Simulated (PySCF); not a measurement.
H3Cl2GaN, charge +3, singlet, at a GFN2-xTB geometry of the parent state (such geometries of metal compounds can be far from the true shape) (a state made from the parent by changing its charge); SVWN5/3-21G in PySCF.

Input for PySCF:
```python
from pyscf import gto, scf, dft

mol = gto.M(
    atom='''
Ga    0.00064622    0.02878830    0.00937560
Cl    1.41128155    0.96939965   -1.16019226
Cl   -1.44280685    0.27352527    1.45798678
N     0.04941118   -2.09223287   -0.50665912
H    -0.47621186   -2.27939540   -1.36850992
H    -0.36177471   -2.67601614    0.22996377
H     1.00800585   -2.42111962   -0.66799016
''',
    basis='3-21g',
    charge=3,
    verbose=4,
)

mf = dft.RKS(mol)
mf.xc = 'lda,vwn'
mf.kernel()
mf.analyze()
```

It wrote (shortened):

```
PySCF version 2.14.0

[INPUT] verbose = 4
[INPUT] num. atoms = 7
[INPUT] num. electrons = 72
[INPUT] charge = 3
[INPUT] spin (= nelec alpha-beta = 2S) = 0
[INPUT] symmetry False subgroup None
[INPUT] Mole.unit = angstrom
[INPUT] Symbol           X                Y                Z      unit          X                Y                Z       unit  Magmom
[...]
nuclear repulsion = 443.098241165787
number of shells = 35
number of NR pGTOs = 132
number of NR cGTOs = 63
basis = 3-21g
ecp = {}

******** <class 'pyscf.dft.rks.RKS'> ********
method = RKS
initial guess = minao
damping factor = 0
level_shift factor = 0
DIIS = <class 'pyscf.scf.diis.CDIIS'>
diis_start_cycle = 1
diis_space = 8
diis_damp = 0
SCF conv_tol = 1e-09
SCF conv_tol_grad = None
SCF max_cycles = 50
direct_scf = True
direct_scf_tol = 1e-13
XC library pyscf.dft.libxc version 7.1.2
    S. Lehtola, C. Steigemann, M. J. T. Oliveira, and M. A. L. Marques,  SoftwareX 7, 1–5 (2018)
XC functionals = lda,vwn
    P. A. M. Dirac,  Math. Proc. Cambridge Philos. Soc. 26, 376 (1930)
    F. Bloch,  Z. Phys. 57, 545 (1929)
    S. H. Vosko, L. Wilk, and M. Nusair,  Can. J. Phys. 58, 1200 (1980)
radial grids:
    Treutler-Ahlrichs [JCP 102, 346 (1995); DOI:10.1063/1.469408] (M4) radial grids

becke partition: Becke, JCP 88, 2547 (1988); DOI:10.1063/1.454033
pruning grids: <function nwchem_prune>
grids dens level: 3
symmetrized grids: False
atomic radii adjust function: <function treutler_atomic_radii_adjust>
small_rho_cutoff = 0
Set gradient conv threshold to 3.16228e-05
Initial guess from minao.
tot grids = 101992
init E= -2879.37009442052
[...]
cycle= 1 E= -2879.47627596982  delta_E= -0.106  |g|= 0.479  |ddm|= 2.61
[...]
cycle= 2 E= -2879.12590741227  delta_E= 0.35  |g|= 1.21  |ddm|= 2.87
[...]
cycle= 3 E= -2879.50998172635  delta_E= -0.384  |g|= 0.342  |ddm|= 1.12
[...]
cycle= 4 E= -2879.190900556  delta_E= 0.319  |g|= 0.829  |ddm|= 2.29
[...]
cycle= 5 E= -2879.43963011268  delta_E= -0.249  |g|= 0.567  |ddm|= 1.79
[...]
cycle= 6 E= -2879.49601559899  delta_E= -0.0564  |g|= 0.413  |ddm|= 0.329
[...]
cycle= 7 E= -2879.41419810641  delta_E= 0.0818  |g|= 0.531  |ddm|= 1.53
[...]
cycle= 8 E= -2879.46706133971  delta_E= -0.0529  |g|= 0.453  |ddm|= 2.21
[...]
cycle= 9 E= -2879.50167970013  delta_E= -0.0346  |g|= 0.408  |ddm|=  2.2
[...]
cycle= 10 E= -2879.44511047985  delta_E= 0.0566  |g|= 0.489  |ddm|= 0.361

WARN: HOMO -0.959540328582535 == LUMO -0.958820446878854

cycle= 11 E= -2879.39829546438  delta_E= 0.0468  |g|= 0.572  |ddm|=  2.1
[...]
cycle= 12 E= -2879.36905864868  delta_E= 0.0292  |g|= 0.594  |ddm|= 2.16
[...]
cycle= 13 E= -2879.4978642399  delta_E= -0.129  |g|= 0.416  |ddm|= 1.38
[...]
cycle= 14 E= -2879.53816321456  delta_E= -0.0403  |g|= 0.332  |ddm|= 0.595
[...]
cycle= 15 E= -2879.51296007803  delta_E= 0.0252  |g|= 0.381  |ddm|= 0.406
[...]
cycle= 16 E= -2879.50533423025  delta_E= 0.00763  |g|= 0.394  |ddm|= 0.0967
[...]
cycle= 17 E= -2879.28930316774  delta_E= 0.216  |g|= 0.718  |ddm|= 2.14
[...]
cycle= 18 E= -2879.57053798522  delta_E= -0.281  |g|= 0.0828  |ddm|= 1.36
[...]
cycle= 19 E= -2879.55005732839  delta_E= 0.0205  |g|= 0.251  |ddm|=  2.2
[...]
cycle= 20 E= -2879.55374028131  delta_E= -0.00368  |g|= 0.236  |ddm|= 0.0851
[...]
cycle= 21 E= -2879.43692231567  delta_E= 0.117  |g|= 0.519  |ddm|= 0.565
[...]
cycle= 22 E= -2879.54243700891  delta_E= -0.106  |g|= 0.281  |ddm|= 0.488
[...]
cycle= 23 E= -2879.50080114431  delta_E= 0.0416  |g|= 0.402  |ddm|= 0.256
[...]
cycle= 24 E= -2879.47467775484  delta_E= 0.0261  |g|= 0.44  |ddm|= 1.59
[...]
cycle= 25 E= -2879.47086472036  delta_E= 0.00381  |g|= 0.452  |ddm|= 1.47
[...]
cycle= 26 E= -2879.547102996  delta_E= -0.0762  |g|= 0.264  |ddm|= 1.39
[...]
cycle= 27 E= -2879.54953103873  delta_E= -0.00243  |g|= 0.211  |ddm|= 1.02
[...]
cycle= 28 E= -2879.56833151911  delta_E= -0.0188  |g|= 0.124  |ddm|= 0.493
[...]
cycle= 29 E= -2879.56562445165  delta_E= 0.00271  |g|= 0.17  |ddm|= 2.18
[...]
cycle= 30 E= -2879.46123406447  delta_E= 0.104  |g|= 0.48  |ddm|= 0.586
[...]
cycle= 31 E= -2879.46026361102  delta_E= 0.00097  |g|= 0.474  |ddm|= 1.78
[...]
cycle= 32 E= -2879.44605559006  delta_E= 0.0142  |g|= 0.504  |ddm|= 1.81
[...]
cycle= 33 E= -2879.47430019144  delta_E= -0.0282  |g|= 0.442  |ddm|= 0.959
[...]
cycle= 34 E= -2879.46924069143  delta_E= 0.00506  |g|= 0.454  |ddm|= 0.291
[...]
cycle= 35 E= -2879.39987527557  delta_E= 0.0694  |g|= 0.541  |ddm|= 1.07
[...]
cycle= 36 E= -2879.43597447304  delta_E= -0.0361  |g|= 0.499  |ddm|= 0.21
[...]
cycle= 37 E= -2879.55515536306  delta_E= -0.119  |g|= 0.201  |ddm|= 1.35
[...]
cycle= 38 E= -2879.40441210502  delta_E= 0.151  |g|= 0.665  |ddm|= 1.71
[...]
cycle= 39 E= -2879.4365094985  delta_E= -0.0321  |g|= 0.517  |ddm|= 1.38
[...]
cycle= 40 E= -2879.57220397155  delta_E= -0.136  |g|= 0.094  |ddm|= 1.06
[...]
cycle= 41 E= -2879.50161468168  delta_E= 0.0706  |g|= 0.398  |ddm|= 2.13
[...]
cycle= 42 E= -2879.57415859117  delta_E= -0.0725  |g|= 0.123  |ddm|= 0.62
[...]
cycle= 43 E= -2879.52864176966  delta_E= 0.0455  |g|= 0.327  |ddm|= 1.57
[...]
cycle= 44 E= -2879.55888969606  delta_E= -0.0302  |g|= 0.22  |ddm|= 0.238
[...]
cycle= 45 E= -2879.53414891761  delta_E= 0.0247  |g|= 0.311  |ddm|= 0.218
[...]
cycle= 46 E= -2879.57510173617  delta_E= -0.041  |g|= 0.0802  |ddm|= 1.88
[...]
cycle= 47 E= -2879.48780970199  delta_E= 0.0873  |g|= 0.427  |ddm|= 2.06
[...]
cycle= 48 E= -2879.57196842966  delta_E= -0.0842  |g|= 0.114  |ddm|= 0.608
[...]
cycle= 49 E= -2879.53918045975  delta_E= 0.0328  |g|= 0.262  |ddm|= 1.14
[...]
cycle= 50 E= -2879.48956228884  delta_E= 0.0496  |g|= 0.425  |ddm|= 2.06
SCF not converged.
SCF energy = -2879.48956228884
**** SCF Summaries ****
Total Energy =                       -2879.489562288842080
Nuclear Repulsion Energy =             443.098241165787385
One-electron Energy =                -4846.613288496932000
Two-electron Energy =                 1524.025485042302535
Two-electron Coulomb Energy =         1656.038238406741357
DFT Exchange-Correlation Energy =     -132.012753364438765
HOMO-LUMO gap [eV] =                     0.135304862795358
**** MO energy ****
[...]
 ** Mulliken pop on meta-lowdin orthogonal AOs  **
 ** Mulliken pop  **
 ** Mulliken atomic charges  **
charge of    0Ga =      0.86924
charge of    1Cl =      1.16042
charge of    2Cl =      0.27411
charge of    3N =     -0.35813
charge of    4H =      0.35251
charge of    5H =      0.35105
charge of    6H =      0.35080

WARN: System has nonzero charge 3; the dipole moment is origin-dependent.
Location of origin: [0. 0. 0.]

Dipole moment(X, Y, Z, Debye):  6.16300, -2.93302, -6.72241
```

The run did not converge; its last values are not results.
